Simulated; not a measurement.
Results of a calculation; reference values are marked as such.
Task: Lv, 116 electrons, occupied as [Rn] 5f14 6d10 7s2 7p4 (a chosen configuration; the ground configuration is not known). Code: a radial shooting solver on a logarithmic mesh with Libxc functionals. Model: Dirac Kohn-Sham, Wu-Cohen GGA, spin-unpolarised, spherical densities, finite nucleus; open shells fill j = l - 1/2 first; Fermi nuclear charge, rms radius 6.12 fm (estimated from 0.836 A^(1/3) + 0.57 fm). Some entries of the table are withheld. Estimate them.

orbital,occ.,eigenvalue (hartree),<1/r> (bohr^-1),<r^2> (bohr^2)
1s1/2,2,-7752.735,204.4,0.0001238
2s1/2,2,-1603.906,55.59,0.001744
2p1/2,2,-1570.027,57.02,0.001095
2p3/2,4,-1080.574,30.00,0.002242
3s1/2,2,-433.5744,19.22,(1)
3p1/2,2,-415.5150,19.46,0.01005
3p3/2,4,-296.4278,12.29,0.01603
3d3/2,4,-266.6816,12.19,0.01168
3d5/2,6,-247.3326,11.21,0.01317
4s1/2,2,-126.2769,8.116,0.05237
4p1/2,2,-117.0861,8.098,0.05034
4p3/2,4,-82.75027,5.671,0.07412
4d3/2,4,-68.16003,(2),0.06987
4d5/2,6,-62.85034,(3),0.07647
4f5/2,6,-43.75828,4.946,0.06463
4f7/2,8,-42.17776,4.816,0.06749
5s1/2,2,-34.10667,3.753,0.1999
5p1/2,2,-29.86575,3.669,0.2053
5p3/2,4,-19.76980,2.730,0.2973
5d3/2,4,-13.51791,2.532,0.3298
5d5/2,6,-12.12837,2.387,0.3608
6s1/2,2,-6.87665,1.701,0.7942
6p1/2,2,(4),1.598,0.8857
5f5/2,6,-4.66499,2.045,0.4655
5f7/2,8,-4.35150,1.991,0.4875
6p3/2,4,(5),1.197,1.373
6d3/2,4,-1.02641,0.9576,2.118
6d5/2,6,-0.82258,0.8888,2.434
7s1/2,2,-0.73812,0.6598,4.420
7p1/2,2,-0.35837,0.5472,6.392
7p3/2,2,-0.13180,0.3685,13.55

Result: 
(1) 3s1/2 <r^2> (bohr^2): 0.01165
(2) 4d3/2 <1/r> (bohr^-1): 5.503
(3) 4d5/2 <1/r> (bohr^-1): 5.153
(4) 6p1/2 eigenvalue (hartree): -5.25500
(5) 6p3/2 eigenvalue (hartree): -2.94937

Run time: the run behind this took 0.31 s on one thread (processor not recorded).
